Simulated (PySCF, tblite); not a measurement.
Isomers of C5H16Si2, one GFN2-xTB conformer each. Single-point energies are computed at PBE0/pcSseg-1 (PySCF, gas phase, no added dispersion term), electronic only.

```tsv
SMILES	GFN2-xTB relative energy (kJ/mol)
CC[C@@H](C[SiH3])[SiH2]C	34.8
CCC(C[SiH3])C[SiH3]	5.5
CC(C)(C)C([SiH3])[SiH3]	0.0
```

Conformers: `[CH3:1][CH2:2][C@@H:3]([CH2:4][SiH3:5])[SiH2:6][CH3:7]` with C1–C2–C3–C4 -65°, C2–C3–C4–Si5 -160°, C2–C3–Si6–C7 43°; `[CH3:1][CH2:2][CH:3]([CH2:4][SiH3:5])[CH2:6][SiH3:7]` with C1–C2–C3–C4 -64°, C2–C3–C4–Si5 -59°, C2–C3–C6–Si7 56°.

**Question.** What does PBE0/pcSseg-1 give for the same structures?

**Answer.** 
| SMILES | PBE0/pcSseg-1 E (Eh) | PBE0/pcSseg-1 (kJ/mol) | GFN2-xTB (kJ/mol) | point group |
| --- | --- | --- | --- | --- |
| CC[C@@H](C[SiH3])[SiH2]C | -778.60369 | 0.0 | 34.8 | C1 |
| CC(C)(C)C([SiH3])[SiH3] | -778.59472 | 23.6 | 0.0 | C1 |
| CCC(C[SiH3])C[SiH3] | -778.59255 | 29.2 | 5.5 | near Cs |

GFN2-xTB puts CC(C)(C)C([SiH3])[SiH3] lowest instead; measured from each level's own lowest isomer, the values differ by up to 34.8 kJ/mol (CC[C@@H](C[SiH3])[SiH2]C: 34.8 against 0.0). Neighbours about 10 kJ/mol apart or less (CC(C)(C)C([SiH3])[SiH3] and CCC(C[SiH3])C[SiH3]) can change places with a better method, another conformer or zero-point energy.

**Question.** Which frontier levels, dipoles and rotational constants go with these structures?

**Answer.** 
```csv
SMILES,"HOMO (eV, PBE0/pcSseg-1)",LUMO (eV),dipole (D),"A, B, C (MHz)"
CC[C@@H](C[SiH3])[SiH2]C,-8.04,0.77,1.16,"2109, 1045, 779.3"
CC(C)(C)C([SiH3])[SiH3],-8.09,0.57,1.14,"1828, 1506, 1036"
CCC(C[SiH3])C[SiH3],-8.14,0.70,0.50,"2960, 802.4, 703.7"
```

**Question.** What happens when harmonic zero-point energies from GFN2-xTB frequencies are added?

**Answer.** 
```
                  SMILES  ZPE (kJ/mol)  electronic (kJ/mol)  with ZPE (kJ/mol)
CC[C@@H](C[SiH3])[SiH2]C         493.7                  0.0                0.0
 CC(C)(C)C([SiH3])[SiH3]         489.4                 23.6               19.3
     CCC(C[SiH3])C[SiH3]         490.8                 29.2               26.3
```

The zero-point energies span 4.3 kJ/mol. The order is unchanged.

Wall-clock times with 23 atoms in the input: PBE0/pcSseg-1 NMR shielding in PySCF (3 runs), 33 to 58 s each. They ran on one thread of Arm Neoverse V1 or Arm Neoverse V2. Each time covers all that its run computed. The hosts were shared with other jobs, which can slow a run.
